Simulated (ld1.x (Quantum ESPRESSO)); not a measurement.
**PBE ultrasoft dataset for La, scalar-relativistic all-electron reference.**

The input file (ld1.x (Quantum ESPRESSO) 7.5):

```
&input
   title='La', zed=57., rel=1, dft='PBE', iswitch=3,
   config='[Xe] 4f0 5d1 6s1 6p1',
   nld=4, rlderiv=2.90, eminld=-5.0, emaxld=5.0, deld=0.02
 /
 &inputp
   pseudotype=3, tm=.true., lloc=-1, rcloc=0.90,
   nlcc=.true.,
   which_augfun='PSQ', rmatch_augfun_nc=.true.,
   file_pseudopw='La.UPF', file_wfcaegen='ae.wfc', file_wfcncgen='nc.wfc', file_beta='beta', file_chi='chi', file_wfcusgen='us.wfc'
 /
8
5S  1  0   2.00   0.00  2.00  2.60  0.0
6S  2  0   1.00   0.00  2.00  2.60  0.0
5P  2  1   6.00   0.00  2.35  2.65  0.0
6P  3  1   1.00   0.00  2.35  2.65  0.0
5D  3  2   1.00   0.00  0.80  0.85  0.0
5D  3  2   0.00   4.00  0.80  0.85  0.0
4F  4  3   0.00   0.00  1.00  1.20  0.0
4F  4  3   0.00   1.65  1.00  1.20  0.0
 &test
   configts(1)='4f0 5s2 5p6 5d1 6s1 6p1'
 /
```

Command:

```bash
ld1.x < La.in > La.out
```

Resulting log (shortened: banner, matrices, multipoles, cross overlaps and the repeated all-electron block are left out):

```
[... start of the log left out ...]
     s(5P/5P) =  1.000000  <r> =   1.7998  <r2> =    3.6666  r(max) =   1.5792
     s(4D/4D) =  1.000000  <r> =   0.7675  <r2> =    0.6830  r(max) =   0.6750
     s(4F/4F) =  1.000000  <r> =   1.1737  <r2> =    1.8409  r(max) =   0.7460
     s(5D/5D) =  1.000000  <r> =   2.9062  <r2> =   10.1188  r(max) =   2.1857
     s(6S/6S) =  1.000000  <r> =   4.3540  <r2> =   21.4133  r(max) =   3.7884
     s(6P/6P) =  1.000000  <r> =   5.7797  <r2> =   38.0162  r(max) =   4.9256

     ------------------------ End of All-electron run ------------------------

     --------------------- Generating US pseudopotential ---------------------

      Generating local potential from pseudized AE potential:
      Matching radius rcloc =   0.9000

      Local pseudo, rcloc= 0.911 Estimated cut-off energy=    29.56 Ry

      Computing core charge for nlcc:

       r > 1.14 : true rho core
       r < 1.14 : rho core = a sin(br)/r    a=  14.29  b=   2.38

      Integrated core pseudo-charge :   8.66
      Wfc-us  5S rcutus= 2.604  Estimated cut-off energy=     8.28 Ry
      Wfc-us  6S rcutus= 2.604  Estimated cut-off energy=    16.76 Ry
      Wfc-us  5P rcutus= 2.670  Estimated cut-off energy=    11.91 Ry
      Wfc-us  6P rcutus= 2.670  Estimated cut-off energy=    21.60 Ry
      Wfc-us  5D rcutus= 0.845  Estimated cut-off energy=   191.38 Ry
      Wfc-us  5D rcutus= 0.845  Estimated cut-off energy=   222.48 Ry
      l=   2 integral=    0.000003853 r(ikk)     0.969910706

 %%%%%%%%%%%%%%%%%%%%%%%%%%%%%%%%%%%%%%%%%%%%%%%%%%%%%%%%%%%%%%%%%%%%%%%%%%%%%%
     Error in routine compute_chi (1):
     chi too large beyond r_c
 %%%%%%%%%%%%%%%%%%%%%%%%%%%%%%%%%%%%%%%%%%%%%%%%%%%%%%%%%%%%%%%%%%%%%%%%%%%%%%

     stopping ...
```

The run stopped because the function χ = (ε − T − V_loc)φ does not vanish beyond the cutoff radius.

The run took about 0.14 s on one core of a shared server CPU.
